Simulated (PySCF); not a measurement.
Ranking problems on computed properties.

Species are written as SMILES; each is one conformer at its optimised geometry, gas phase, non-relativistic unless stated; the electronic structure was computed with PySCF and density fitting.

Dipoles, sizes and rotational constants follow the conformer. The torsions of the flexible species, by atom-mapped SMILES:
- `[CH2:1]=[CH:2][CH2:3][SiH2:4]/[C:5]([F:6])=[CH:7]/[CH:8]=[O:9]`: C1–C2–C3–Si4 -102°, C2–C3–Si4–C5 63°, C3–Si4–C5–F6 79°, C5–C7–C8–O9 180°
- `[CH2:1]=[CH:2][CH2:3][C:4]1=[C:5]([F:6])[C@H:7]1[O:8][SiH3:9]`: C1–C2–C3–C4 -120°, C2–C3–C4–C5 -2°, C5–C7–O8–Si9 28°
- `[CH3:1][CH2:2][C@@H:3]([CH3:4])[NH:5][SiH2:6][SH:7]`: C1–C2–C3–C4 174°, C2–C3–N5–Si6 145°, C3–N5–Si6–S7 -177°, H–S7–Si6–N5 57°
- `[O:1]=[CH:2]/[CH:3]=[C:4](\[F:5])[SiH2:6][CH:7]1[CH2:8][CH2:9]1`: O1–C2–C3–C4 179°, C3–C4–Si6–C7 92°, C4–Si6–C7–C8 -85°
- `[F:1][CH:2]([F:3])[C@@:4]1([F:5])[SiH2:6][C@H:7]1[CH2:8][SiH3:9]`: F1–C2–C4–F5 -175°, Si6–C7–C8–Si9 -89°
- `[F:1][Si@H:2]1[SiH2:3][C@:4]([F:5])([CH:6]([Cl:7])[Cl:8])[SiH2:9]1`: Si3–C4–C6–Cl7 58°
- `[CH2:1]=[C:2]([CH3:3])[C@:4]1([O:5][SiH3:6])[CH:7]=[C:8]1[F:9]`: C1–C2–C4–O5 1°, C2–C4–O5–Si6 176°
- `[CH3:1][C@@H:2]([OH:3])/[C:4]([CH2:5][OH:6])=[N:7]/[SiH3:8]`: C1–C2–C4–C5 71°, C2–C4–C5–O6 -108°, H–O3–C2–C1 94°, H–O6–C5–C4 -56°
- `[CH2:1]/[CH:2]=[CH:3]/[CH:4]1[CH2:5][CH2:6][CH2:7]1`: C2–C3–C4–C5 129°
- `[CH:1]#[C:2][C:3]([CH3:4])([CH3:5])[CH:6][CH3:7]`: C2–C3–C6–C7 42°

(1) Rank by dipole moment, lowest first (PBE0/pcSseg-1 at GFN2-xTB geometries).
A. `FC(F)[C@@]1(F)[SiH2][C@H]1C[SiH3]`
B. `F[Si@H]1[SiH2][C@](F)(C(Cl)Cl)[SiH2]1`
C. `O([C@@H]1C(=C1CC=C)F)[SiH3]`
D. `[C@H](N[SiH2]S)(CC)C`
E. `O=C/C=C(\F)[SiH2]C1CC1`
F. `C=CC[SiH2]/C(F)=C/C=O`

(2) Give the two extremes of that set in atomic units.

(3) Rank by HOMO energy, highest first (PBE0/pcSseg-1 at GFN2-xTB geometries).
A. `FC(F)[C@@]1(F)[SiH2][C@H]1C[SiH3]`
B. `C=CCC1=C(F)[C@H]1O[SiH3]`
C. `F[Si@H]1[SiH2][C@](F)(C(Cl)Cl)[SiH2]1`
D. `C[C@@H](O)/C(CO)=N/[SiH3]`
E. `C=C(C)[C@]1(O[SiH3])C=C1F`
F. `CC[C@@H](C)N[SiH2]S`

(4) Give the two extremes of that set in hartree.

(5) Rank by HOMO–LUMO gap, highest first (PBE0/pcSseg-1 at GFN2-xTB geometries).
A. `O=C/C=C(\F)[SiH2]C1CC1`
B. `CC[C@@H](C)N[SiH2]S`
C. `[C@H]1([SiH2][C@@]1(C(F)F)F)C[SiH3]`
D. `C=CCC1=C(F)[C@H]1O[SiH3]`
E. `C(=N\[SiH3])(/[C@@H](C)O)CO`
F. `F[Si@H]1[SiH2][C@](F)(C(Cl)Cl)[SiH2]1`

(6) Give the two extremes of that set in kcal/mol.

(7) Rank by smallest rotational constant, highest first (GFN2-xTB).
A. `O=C1[C]=C(Cl)C(=O)C=C1Cl` [radical]
B. `C[C]1CCC=C1C` [radical]
C. `C=CC[SiH2]/C(F)=C/C=O`
D. `C#CC(C)(C)[CH]C` [radical]
E. `C=C(C)[C@]1(O[SiH3])C=C1F`
F. `[CH2]/C=C/C1CCC1` [radical]
G. `C[C@@H](O)/C(CO)=N/[SiH3]`
H. `C=CCC1=C(F)[C@H]1O[SiH3]`

(8) Give the two extremes of that set in cm⁻¹.

Results:

(1) B (1.54 D), C (1.85 D), A (2.11 D), D (2.54 D), F (4.06 D), E (4.24 D).

(2) `F[Si@H]1[SiH2][C@](F)(C(Cl)Cl)[SiH2]1`: 0.61 au; `O=C/C=C(\F)[SiH2]C1CC1`: 1.67 au.

(3) F (-6.99 eV), E (-7.09 eV), D (-7.23 eV), A (-7.36 eV), B (-7.50 eV), C (-7.94 eV).

(4) `F[Si@H]1[SiH2][C@](F)(C(Cl)Cl)[SiH2]1`: -0.292 Eh; `CC[C@@H](C)N[SiH2]S`: -0.257 Eh.

(5) D (7.62 eV), B (7.42 eV), C (7.04 eV), E (6.19 eV), F (6.05 eV), A (5.42 eV).

(6) `O=C/C=C(\F)[SiH2]C1CC1`: 125 kcal/mol; `C=CCC1=C(F)[C@H]1O[SiH3]`: 176 kcal/mol.

(7) D (1.854 GHz), B (1.640 GHz), F (1.187 GHz), G (0.879 GHz), E (0.797 GHz), H (0.713 GHz), C (0.656 GHz), A (0.479 GHz).

(8) `O=C1[C]=C(Cl)C(=O)C=C1Cl` [doublet state]: 0.0160 cm⁻¹; `C#CC(C)(C)[CH]C` [doublet state]: 0.0619 cm⁻¹.

Run times: 12 timed runs behind this (inputs of 11 to 20 atoms) took 62 s to 1.7 min of wall time each (median 74 s), on one thread of various Arm Neoverse processors. The hosts were shared with other jobs.
